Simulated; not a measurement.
Reactions of C₂HClFIn, SMILES `C#[C][In]([F])[Cl]`.

Program: an electronic-structure code. Geometries: PBE0-D4/def2-TZVP. ΔE: electronic, gas phase. CBS: MP2 limit from def2 TZ/QZ plus the TZ coupled-cluster correction, frozen cores. This one scheme is used for every species. DFT in def2-TZVPP. Elements past krypton have def2 core potentials. For Ge, In, Nb, Sn outer-core shells are correlated without core-valence functions, which leaves a few kJ/mol of doubt a bond. Scalar relativity is left out up to krypton. Each species was taken in one conformer, which may not be the lowest.

```tsv
reaction	r2SCAN-D4 (eV)	PBE-D4 (eV)	PBE0-D4 (eV)	CCSD(T)/CBS(def2) (eV)
`C#[C][In]([F])[Cl]` + `[NH2][SnH2][OH]` → `C#C[O][SnH2][NH2]` + `[F][InH][Cl]`	0.50	0.43	0.49	0.81
`C#[C][In]([F])[Cl]` + `F[SiH](Cl)Cl` → `C#C[Si](F)(Cl)Cl` + `[F][InH][Cl]`	-0.31	-0.31	-0.28	-0.19
`C#[C][In]([F])[Cl]` + `[CH3][Nb]([F])(=[S])[Cl]` → `C#[C][In]([Cl])[Cl]` + `[CH3][Nb]([F])([F])=[S]`	-0.68	-0.65	-0.69	-0.60
`C#[C][In]([F])[Cl]` + `[CH3][Al-]1([CH3])[O]C=CC=[O+]1` → `[F][In-]1([Cl])[O]C=CC=[O+]1` + `C#[C][Al]([CH3])[CH3]`	0.88	0.86	0.91	0.80
`C#[C][In]([F])[Cl]` + GeH₄ → `[F][In]([Cl])[GeH3]` + acetylene	-0.57	-0.64	-0.59	-0.52
`C#[C][In]([F])[Cl]` + `[GeH3][SnH3]` → `[F][In]([Cl])[GeH3]` + `C#[C][SnH3]`	-0.23	-0.25	-0.22	-0.20
```

Largest T1 diagnostic: 0.023, for `[CH3][Nb]([F])([F])=[S]`.

Wall-clock times of runs on species here: PBE0-D4/def2-TZVP vibrational analysis (15 runs), 6 s to 2.8 min each. They ran on 2 to 4 threads of various AMD EPYC and Arm Neoverse processors (where recorded), plus one NVIDIA H100 GPU for one of the runs. Some shared hosts and GPUs; development build.
